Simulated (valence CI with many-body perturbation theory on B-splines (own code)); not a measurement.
**Forbidden lines of Rn LXXX**

Computed by valence CI with perturbative core correlation (CI+MBPT): five valence electrons over a frozen Dirac-Fock core [He], a basis of 11 s, 11 p, 10 d, 8 f, 5 g, 2 h functions for each j, with the one-electron correlation potential Σ1, the two-electron term Σ2, the three-electron term Σ3, Breit, model QED; selected CI, second order for the rest, scaled by the run's own slope (own B-spline code, finite nucleus).

The last digits are not significant, and no measured levels were compared; by estimate large intervals hold to a few tenths of a per cent, small ones and those within an open d or f shell to about a per cent. Among the levels kept, up to 7900 cm⁻¹ of a level comes from second order outside the variational space, and about a tenth of that is noise between levels of different J, which matters for small intervals.

Lines 1 to 50 of 120 in falling wavelength, among levels below 1438.9 Ry, chosen from the decays that carry over 1 % of a level's rate. Wavelengths and rates use the calculated energies. Electric multipoles are in the length gauge, E1 and E2 with the static RPA response of the core. Weak lines are less certain than strong ones. Lines between different terms over intervals too small for the method are left out, as are lines whose strength nearly cancels.

Levels are named by their leading jj configuration (3d3/2^4 stands for four electrons in 3d with j = 3/2), which in mixed levels can hold well under half, so a name can repeat and another be missing. Letters in brackets count levels of one name in rising energy.

```tsv
λ vac (nm)	Upper	Lower	Type	A (s⁻¹)	Branch %
0.4376	(2s^2 2p1/2 2p3/2^2) J=3/2	(2s^2 2p1/2^2 2p3/2) J=3/2	M1	2.02e+11	99.7
0.4362	(2s^2 2p3/2^3) J=3/2	(2s^2 2p1/2 2p3/2^2) J=1/2	M1	5.05e+10	7.8
0.4358	(2s^2 2p1/2 2p3/2 3p3/2) J=5/2 [a]	(2s^2 2p1/2^2 3p3/2) J=3/2	M1	1.30e+11	1.1
0.4342	(2s^2 2p1/2 2p3/2^2) J=5/2	(2s^2 2p1/2^2 2p3/2) J=3/2	M1	3.34e+10	93.2
0.4342	(2s^2 2p1/2 2p3/2^2) J=5/2	(2s^2 2p1/2^2 2p3/2) J=3/2	E2	2.42e+09	6.7
0.4342	(2s^2 2p1/2 2p3/2 3p1/2) J=1/2	(2s^2 2p1/2^2 3p1/2) J=1/2	M1	1.38e+11	3.0
0.4333	(2s^2 2p1/2 2p3/2 3p1/2) J=3/2 [a]	(2s^2 2p1/2^2 3p1/2) J=1/2	M1	1.01e+11	1.9
0.4326	(2s^2 2p3/2^2 3d5/2) J=9/2	(2s^2 2p1/2 2p3/2 3d5/2) J=7/2 [b]	M1	4.44e+10	1.3
0.4324	(2s^2 2p3/2^2 3p1/2) J=3/2	(2s^2 2p1/2 2p3/2 3p1/2) J=3/2 [b]	M1	1.10e+11	1.1
0.4283	(2s^2 2p3/2^2 3d5/2) J=7/2	(2s^2 2p1/2 2p3/2 3d5/2) J=5/2 [a]	M1	8.73e+10	1.6
0.4281	(2s^2 2p3/2^2 3d5/2) J=9/2	(2s^2 2p1/2 2p3/2 3d5/2) J=9/2	M1	7.75e+10	2.3
0.4259	(2s^2 2p3/2^3) J=3/2	(2s^2 2p1/2 2p3/2^2) J=5/2	M1	5.41e+10	8.4
0.4251	(2s^2 2p3/2^2 3d5/2) J=9/2	(2s^2 2p1/2 2p3/2 3d5/2) J=7/2 [a]	M1	6.77e+10	2.0
0.4240	(2s^2 2p1/2 2p3/2^2) J=1/2	(2s^2 2p1/2^2 2p3/2) J=3/2	M1	1.07e+11	98.2
0.4240	(2s^2 2p1/2 2p3/2^2) J=1/2	(2s^2 2p1/2^2 2p3/2) J=3/2	E2	1.95e+09	1.8
0.4237	(2s^2 2p3/2^2 3p1/2) J=5/2	(2s^2 2p1/2 2p3/2 3p1/2) J=5/2	M1	1.00e+11	1.0
0.4227	(2s^2 2p3/2^3) J=3/2	(2s^2 2p1/2 2p3/2^2) J=3/2	M1	2.14e+11	33.2
0.4220	(2s^2 2p3/2^2 3p1/2) J=5/2	(2s^2 2p1/2 2p3/2 3p1/2) J=3/2 [a]	M1	1.04e+11	1.1
0.4110	(2s^2 2p3/2^2 3p1/2) J=1/2	(2s^2 2p1/2 2p3/2 3p1/2) J=3/2 [a]	M1	1.11e+11	1.2
0.1039	(2s^2 2p1/2 2p3/2 3p1/2) J=1/2	(2s^2 2p1/2 2p3/2^2) J=1/2	M1	9.10e+10	2.0
0.1039	(2s^2 2p1/2 2p3/2 3p1/2) J=3/2 [a]	(2s^2 2p1/2 2p3/2^2) J=1/2	E2	6.52e+11	12.0
0.1038	(2s^2 2p1/2 2p3/2 3p1/2) J=5/2	(2s^2 2p1/2 2p3/2^2) J=1/2	E2	1.33e+12	19.6
0.1033	(2s^2 2p1/2^2 3p1/2) J=1/2	(2s^2 2p1/2^2 2p3/2) J=3/2	E2	6.85e+12	94.6
0.1033	(2s^2 2p1/2^2 3p1/2) J=1/2	(2s^2 2p1/2^2 2p3/2) J=3/2	M1	2.76e+11	3.8
0.1033	(2s^2 2p1/2 2p3/2 3p1/2) J=1/2	(2s^2 2p1/2 2p3/2^2) J=5/2	E2	1.40e+12	30.8
0.1033	(2s^2 2p1/2 2p3/2 3p1/2) J=3/2 [a]	(2s^2 2p1/2 2p3/2^2) J=5/2	M1	1.69e+11	3.1
0.1033	(2s^2 2p1/2 2p3/2 3p1/2) J=3/2 [a]	(2s^2 2p1/2 2p3/2^2) J=5/2	E2	7.57e+10	1.4
0.1033	(2s^2 2p1/2 2p3/2 3p1/2) J=3/2 [b]	(2s^2 2p1/2 2p3/2^2) J=1/2	E2	6.73e+11	6.7
0.1032	(2s^2 2p1/2 2p3/2 3p1/2) J=5/2	(2s^2 2p1/2 2p3/2^2) J=5/2	E2	3.87e+12	56.9
0.1032	(2s^2 2p1/2 2p3/2 3p1/2) J=5/2	(2s^2 2p1/2 2p3/2^2) J=5/2	M1	1.32e+11	1.9
0.1031	(2s^2 2p1/2 2p3/2 3p1/2) J=1/2	(2s^2 2p1/2 2p3/2^2) J=3/2	E2	2.10e+12	46.3
0.1031	(2s^2 2p1/2 2p3/2 3p1/2) J=1/2	(2s^2 2p1/2 2p3/2^2) J=3/2	M1	2.35e+11	5.2
0.1031	(2s^2 2p1/2 2p3/2 3p1/2) J=3/2 [a]	(2s^2 2p1/2 2p3/2^2) J=3/2	E2	4.09e+12	75.4
0.1031	(2s^2 2p3/2^2 3p1/2) J=3/2	(2s^2 2p3/2^3) J=3/2	E2	1.38e+12	13.3
0.1031	(2s^2 2p3/2^2 3p1/2) J=3/2	(2s^2 2p3/2^3) J=3/2	M1	2.77e+11	2.7
0.1030	(2s^2 2p3/2^2 3p1/2) J=5/2	(2s^2 2p3/2^3) J=3/2	E2	4.78e+12	48.3
0.1030	(2s^2 2p1/2 2p3/2 3p1/2) J=5/2	(2s^2 2p1/2 2p3/2^2) J=3/2	E2	9.69e+11	14.2
0.1027	(2s^2 2p1/2 2p3/2 3p1/2) J=3/2 [b]	(2s^2 2p1/2 2p3/2^2) J=5/2	E2	3.80e+12	38.1
0.1025	(2s^2 2p1/2 2p3/2 3p1/2) J=3/2 [b]	(2s^2 2p1/2 2p3/2^2) J=3/2	E2	3.54e+11	3.5
0.1025	(2s^2 2p1/2 2p3/2 3p1/2) J=3/2 [b]	(2s^2 2p1/2 2p3/2^2) J=3/2	M1	1.26e+11	1.3
0.1024	(2s^2 2p3/2^2 3p1/2) J=1/2	(2s^2 2p3/2^3) J=3/2	E2	3.58e+12	37.4
0.1024	(2s^2 2p3/2^2 3p1/2) J=1/2	(2s^2 2p3/2^3) J=3/2	M1	1.43e+11	1.5
0.09730	(2s^2 2p3/2^2 3d5/2) J=9/2	(2s 2p1/2 2p3/2^3) J=5/2	E2	1.55e+11	4.7
0.09707	(2s 2p1/2 2p3/2^2 3p3/2) J=7/2 [a]	(2s 2p1/2 2p3/2^3) J=3/2 [a]	E2	9.32e+11	1.3
0.09700	(2s 2p1/2 2p3/2^2 3p3/2) J=9/2	(2s 2p1/2 2p3/2^3) J=5/2	E2	1.16e+12	5.3
0.09694	(2s^2 2p3/2^2 3d5/2) J=7/2	(2s 2p1/2 2p3/2^3) J=3/2 [a]	E2	1.66e+11	3.0
0.09675	(2s^2 2p1/2 2p3/2 3p3/2) J=3/2 [b]	(2s^2 2p1/2 2p3/2^2) J=1/2	E2	1.32e+12	12.9
0.09672	(2s 2p1/2^2 2p3/2 3p3/2) J=7/2	(2s 2p1/2^2 2p3/2^2) J=5/2	E2	2.30e+12	2.0
0.09669	(2s^2 2p1/2 2p3/2 3p3/2) J=5/2 [b]	(2s^2 2p1/2 2p3/2^2) J=1/2	E2	1.39e+12	10.9
0.09664	(2s 2p1/2^2 2p3/2 3p3/2) J=1/2 [b]	(2s 2p1/2^2 2p3/2^2) J=3/2	E2	4.26e+12	4.3
```

Cost: a run of the calculation behind this took 2.1 min (wall time) on one thread of Arm Neoverse V2. The host was shared with other jobs.
